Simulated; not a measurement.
Tb14+, 51 electrons, occupied as [Kr] 4d10 4f5. Method: Dirac Kohn-Sham, PBE, spin-unpolarised, spherical densities, finite nucleus; open shells fill j = l - 1/2 first; Fermi nuclear charge, rms radius 5.06 fm; computed with a radial shooting solver on a logarithmic mesh with Libxc functionals.

Normalised radial functions P(r) = r R(r) (large component), r in bohr:

r,3d5/2,4p1/2,4d5/2
0.002753,0.0002,0.0297,0.0001
0.004009,0.0007,0.0489,0.0004
0.005886,0.0022,0.0824,0.0011
0.008573,0.0062,0.1374,0.0031
0.01259,0.0179,0.2274,0.0089
0.01833,0.0483,0.3553,0.0242
0.02691,0.1266,0.5118,0.0631
0.03951,0.3072,0.6227,0.1521
0.05755,0.6593,0.5370,0.3218
0.08449,1.2397,0.0880,0.5846
0.1231,1.8860,-0.6009,0.8136
0.1807,2.1997,-0.9024,0.7056
0.2631,1.7785,-0.1220,-0.0083
0.3863,0.8678,1.2060,-1.0342
0.5672,0.2140,1.5193,-1.4368
0.826,0.0220,0.7678,-0.9422
1.213,0.0006,0.1520,-0.2887
1.766,0.0000,0.0096,-0.0343

3d5/2: eigenvalue -1496.1 eV, 0 radial nodes, <r> = 0.218 bohr, 90 % of the charge inside 0.339 bohr. 4p1/2: eigenvalue -580.49 eV, 2 radial nodes at r = 0.0889, 0.273 bohr, <r> = 0.544 bohr, 90 % of the charge inside 0.788 bohr. 4d5/2: eigenvalue -416.65 eV, 1 radial node at r = 0.262 bohr, <r> = 0.602 bohr, 90 % of the charge inside 0.895 bohr.

The run behind this took 0.13 s of wall time on one thread (processor not recorded).
